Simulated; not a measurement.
All-electron atom: Fm in [Rn] 5f12 7s2. All-electron calculation, Dirac Kohn-Sham, PBE, spin-unpolarised, spherical densities, point nucleus; open shells fill j = l - 1/2 first. Program: a radial shooting solver on a logarithmic mesh with Libxc functionals. Some entries of the table are withheld. Estimate them.

orbital,occ.,eigenvalue (eV),<r^2> (bohr^2),r(max) (bohr)
1s1/2,2,-142566.9,0.0002039,0.006885
2s1/2,2,-27504.94,0.002964,0.04243
2p1/2,2,-26573.01,0.002003,0.02950
2p3/2,4,-20716.60,0.003160,0.03955
3s1/2,2,-7119.556,0.01928,0.1205
3p1/2,2,-6699.459,0.01718,0.1110
3p3/2,4,-5320.447,0.02321,0.1307
3d3/2,4,-4685.016,0.01723,0.09984
3d5/2,6,-4420.636,0.01880,0.1049
4s1/2,2,-1897.029,0.08791,0.2672
4p1/2,2,-1703.884,0.08686,(1)
4p3/2,4,-1329.527,0.1126,(2)
4d3/2,4,-1031.836,0.1096,0.2864
4d5/2,6,-965.5245,0.1174,0.2967
4f5/2,6,-573.2489,0.1062,0.2476
4f7/2,8,-554.8328,0.1098,0.2520
5s1/2,2,-434.5990,0.3595,0.5436
5p1/2,2,-355.2905,0.3836,0.5551
5p3/2,4,-258.4255,0.4980,0.6293
5d3/2,4,-144.2006,0.6026,0.6660
5d5/2,6,-129.9171,0.6499,0.6892
6s1/2,2,-59.6326,1.761,1.141
6p1/2,2,-36.2679,2.223,(3)
6p3/2,4,-21.6652,3.272,(4)
5f5/2,6,-5.8201,1.532,0.8179
7s1/2,2,-4.0633,16.92,3.198
5f7/2,6,-3.8710,1.708,0.8358

Answer. 
(1) 4p1/2 r(max) (bohr): 0.2626
(2) 4p3/2 r(max) (bohr): 0.2999
(3) 6p1/2 r(max) (bohr): 1.238
(4) 6p3/2 r(max) (bohr): 1.462

The calculation behind this took 0.26 s (wall time) on one thread (processor not recorded).
